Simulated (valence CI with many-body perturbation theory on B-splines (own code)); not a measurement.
# Cf XCII: electric-dipole lines

Level of theory: relativistic CI+MBPT: five valence electrons over a frozen Dirac-Fock core [He], a basis of 9 s, 9 p, 8 d, 6 f, 3 g, 1 h functions for each j, with the one-electron correlation potential Σ1, the two-electron term Σ2, the three-electron term Σ3, Breit, model QED; selected CI, second order for the rest (own B-spline code, finite nucleus).

No measured spectrum was set against this ion. As an estimate, large intervals hold to a few tenths of a per cent, small ones and those within an open d or f shell to about a per cent. Among the levels kept, up to 1500 cm⁻¹ of a level comes from second order outside the variational space, and about a tenth of that is noise between levels of different J, which matters for small intervals.

Lines 151 to 200 of 278 in falling wavelength, among levels below 189060 × 10³ cm⁻¹, chosen from the strongest by gf and those to the six lowest levels. Wavelengths and rates use the calculated energies. Electric multipoles are in the length gauge, E1 and E2 with the static RPA response of the core. Weak lines are less certain than strong ones. Lines between different terms over intervals too small for the method are left out, as are lines whose strength nearly cancels. The highest levels of a list are the least certain.

Levels are named by their leading jj configuration (3d3/2^4 stands for four electrons in 3d with j = 3/2), which in mixed levels can hold well under half, so a name can repeat and another be missing. Letters in brackets count levels of one name in rising energy.

```csv
λ vac (nm),Upper,Lower,A (s⁻¹),S (a.u.) with core polarisation,S without
0.08187,(2s 2p1/2^2 2p3/2 3s) J=3/2 [b],(2s 2p1/2^2 2p3/2^2) J=1/2,1.77e+11,1.92e-07,1.92e-07
0.08177,(2s^2 2p1/2^2 3s) J=1/2,(2s^2 2p1/2^2 2p3/2) J=3/2,1.02e+15,5.53e-04,5.52e-04
0.08167,(2s^2 2p1/2 2p3/2 3s) J=3/2 [a],(2s^2 2p1/2 2p3/2^2) J=5/2,8.72e+13,9.38e-05,9.37e-05
0.08163,(2s 2p1/2^2 2p3/2 3s) J=3/2 [a],(2s 2p1/2^2 2p3/2^2) J=5/2,7.72e+14,8.29e-04,8.28e-04
0.08158,(2s^2 2p1/2 2p3/2 3s) J=5/2,(2s^2 2p1/2 2p3/2^2) J=5/2,4.84e+14,7.79e-04,7.78e-04
0.08157,(2s^2 2p1/2 2p3/2 3s) J=3/2 [a],(2s^2 2p1/2 2p3/2^2) J=3/2,4.37e+14,4.68e-04,4.68e-04
0.08152,(2s^2 2p1/2 2p3/2 3s) J=3/2 [b],(2s^2 2p1/2 2p3/2^2) J=5/2,7.42e+14,7.93e-04,7.93e-04
0.08149,(2s^2 2p1/2 2p3/2 3s) J=1/2,(2s^2 2p1/2 2p3/2^2) J=3/2,8.59e+14,4.59e-04,4.59e-04
0.08148,(2s^2 2p1/2 2p3/2 3s) J=5/2,(2s^2 2p1/2 2p3/2^2) J=3/2,3.43e+13,5.50e-05,5.50e-05
0.08142,(2s^2 2p1/2 2p3/2 3s) J=3/2 [b],(2s^2 2p1/2 2p3/2^2) J=3/2,1.21e+14,1.28e-04,1.28e-04
0.08100,(2s 2p1/2^2 2p3/2 3s) J=3/2 [b],(2s 2p1/2^2 2p3/2^2) J=5/2,6.37e+13,6.68e-05,6.68e-05
0.07860,(2s 2p1/2^2 2p3/2 3p1/2) J=3/2 [a],(2s^2 2p1/2 2p3/2^2) J=1/2,1.26e+11,1.21e-07,1.21e-07
0.07818,(2s 2p1/2^2 2p3/2 3p1/2) J=5/2,(2s^2 2p1/2 2p3/2^2) J=5/2,2.74e+11,3.88e-07,3.87e-07
0.07816,(2s 2p1/2^2 2p3/2 3p1/2) J=3/2 [a],(2s^2 2p1/2 2p3/2^2) J=5/2,6.38e+10,6.02e-08,6.01e-08
0.07808,(2s 2p1/2^2 2p3/2 3p1/2) J=5/2,(2s^2 2p1/2 2p3/2^2) J=3/2,4.03e+10,5.69e-08,5.68e-08
0.07807,(2s 2p1/2^2 2p3/2 3p1/2) J=3/2 [a],(2s^2 2p1/2 2p3/2^2) J=3/2,1.51e+12,1.42e-06,1.42e-06
0.07796,(2s 2p1/2^2 2p3/2 3p1/2) J=1/2,(2s^2 2p1/2 2p3/2^2) J=1/2,1.17e+11,5.47e-08,5.47e-08
0.07795,(2s 2p1/2^2 2p3/2 3p1/2) J=3/2 [b],(2s^2 2p1/2 2p3/2^2) J=1/2,4.18e+11,3.91e-07,3.91e-07
0.07753,(2s 2p1/2^2 2p3/2 3p1/2) J=3/2 [b],(2s^2 2p1/2 2p3/2^2) J=5/2,6.49e+11,5.97e-07,5.97e-07
0.07744,(2s 2p1/2^2 2p3/2 3p1/2) J=1/2,(2s^2 2p1/2 2p3/2^2) J=3/2,3.70e+11,1.70e-07,1.69e-07
0.07743,(2s 2p1/2^2 2p3/2 3p1/2) J=3/2 [b],(2s^2 2p1/2 2p3/2^2) J=3/2,5.63e+11,5.16e-07,5.16e-07
0.07626,(2s^2 2p1/2 2p3/2 3p3/2) J=1/2 [a],(2s 2p1/2^2 2p3/2^2) J=1/2,6.12e+11,2.68e-07,2.68e-07
0.07624,(2s^2 2p1/2 2p3/2 3p3/2) J=3/2 [a],(2s 2p1/2^2 2p3/2^2) J=1/2,1.12e+11,9.79e-08,9.80e-08
0.07606,(2s^2 2p1/2 2p3/2 3p3/2) J=3/2 [b],(2s 2p1/2^2 2p3/2^2) J=1/2,7.63e+10,6.63e-08,6.62e-08
0.07585,(2s^2 2p1/2 2p3/2 3p3/2) J=1/2 [b],(2s 2p1/2^2 2p3/2^2) J=1/2,3.50e+11,1.51e-07,1.51e-07
0.07553,(2s^2 2p1/2 2p3/2 3p3/2) J=5/2 [a],(2s 2p1/2^2 2p3/2^2) J=5/2,4.79e+11,6.11e-07,6.11e-07
0.07549,(2s^2 2p1/2 2p3/2 3p3/2) J=3/2 [a],(2s 2p1/2^2 2p3/2^2) J=5/2,2.41e+11,2.05e-07,2.05e-07
0.07548,(2s^2 2p1/2 2p3/2 3p3/2) J=7/2,(2s 2p1/2^2 2p3/2^2) J=5/2,4.88e+10,8.28e-08,8.29e-08
0.07528,(2s^2 2p1/2 2p3/2 3p3/2) J=5/2 [b],(2s 2p1/2^2 2p3/2^2) J=5/2,1.72e+11,2.18e-07,2.18e-07
0.07395,(2s^2 2p1/2^2 4p3/2) J=3/2,(2s 2p1/2^2 2p3/2^2) J=1/2,1.81e+11,1.44e-07,1.44e-07
0.07334,(2s 2p1/2^2 2p3/2 3d3/2) J=3/2 [a],(2s 2p1/2^2 2p3/2^2) J=1/2,3.24e+14,2.52e-04,2.52e-04
0.07329,(2s 2p1/2^2 2p3/2 3d3/2) J=1/2 [a],(2s 2p1/2^2 2p3/2^2) J=1/2,1.91e+14,7.42e-05,7.42e-05
0.07289,(2s^2 2p1/2 2p3/2 3d3/2) J=3/2 [a],(2s^2 2p1/2 2p3/2^2) J=1/2,1.83e+14,1.40e-04,1.40e-04
0.07284,(2s^2 2p1/2 2p3/2 3d3/2) J=1/2 [a],(2s^2 2p1/2 2p3/2^2) J=1/2,2.94e+14,1.12e-04,1.12e-04
0.07280,(2s 2p1/2^2 2p3/2 3d3/2) J=3/2 [b],(2s 2p1/2^2 2p3/2^2) J=3/2,4.67e+14,3.55e-04,3.56e-04
0.07279,(2s 2p1/2^2 2p3/2 3d3/2) J=3/2 [b],(2s 2p1/2^2 2p3/2^2) J=1/2,1.27e+14,9.63e-05,9.64e-05
0.07272,(2s^2 2p1/2 2p3/2 3d3/2) J=3/2 [b],(2s^2 2p1/2 2p3/2^2) J=1/2,3.17e+14,2.41e-04,2.41e-04
0.07272,(2s 2p1/2^2 2p3/2 3d3/2) J=1/2 [b],(2s 2p1/2^2 2p3/2^2) J=3/2,4.73e+14,1.79e-04,1.79e-04
0.07271,(2s 2p1/2^2 2p3/2 3d3/2) J=1/2 [b],(2s 2p1/2^2 2p3/2^2) J=1/2,3.77e+14,1.43e-04,1.43e-04
0.07268,(2s 2p1/2^2 2p3/2 3d3/2) J=5/2 [a],(2s 2p1/2^2 2p3/2^2) J=5/2,4.41e+14,5.01e-04,5.01e-04
0.07266,(2s^2 2p1/2 2p3/2 3d3/2) J=1/2 [b],(2s^2 2p1/2 2p3/2^2) J=1/2,1.98e+14,7.51e-05,7.51e-05
0.07264,(2s 2p1/2^2 2p3/2 3d3/2) J=3/2 [a],(2s 2p1/2^2 2p3/2^2) J=5/2,7.60e+14,5.75e-04,5.75e-04
0.07264,(2s 2p1/2^2 2p3/2 3d3/2) J=7/2,(2s 2p1/2^2 2p3/2^2) J=5/2,1.93e+14,2.92e-04,2.92e-04
0.07262,(2s^2 2p1/2^2 3d3/2) J=3/2,(2s^2 2p1/2^2 2p3/2) J=3/2,8.18e+14,6.19e-04,6.19e-04
0.07252,(2s^2 2p1/2 2p3/2 3d3/2) J=5/2 [a],(2s^2 2p1/2 2p3/2^2) J=5/2,4.85e+14,5.47e-04,5.48e-04
0.07251,(2s^2 2p1/2 2p3/2 3d3/2) J=3/2 [a],(2s^2 2p1/2 2p3/2^2) J=5/2,1.24e+14,9.31e-05,9.31e-05
0.07246,(2s^2 2p1/2 2p3/2 3d3/2) J=7/2,(2s^2 2p1/2 2p3/2^2) J=5/2,2.13e+14,3.19e-04,3.20e-04
0.07244,(2s^2 2p1/2 2p3/2 3d3/2) J=5/2 [a],(2s^2 2p1/2 2p3/2^2) J=3/2,1.36e+12,1.54e-06,1.54e-06
0.07243,(2s^2 2p1/2 2p3/2 3d3/2) J=3/2 [a],(2s^2 2p1/2 2p3/2^2) J=3/2,5.56e+14,4.17e-04,4.17e-04
0.07238,(2s^2 2p1/2 2p3/2 3d3/2) J=1/2 [a],(2s^2 2p1/2 2p3/2^2) J=3/2,5.23e+14,1.96e-04,1.96e-04
```

Cost: the run behind this took 2.4 min of wall time on one thread of Arm Neoverse V2. The host was shared with other jobs.
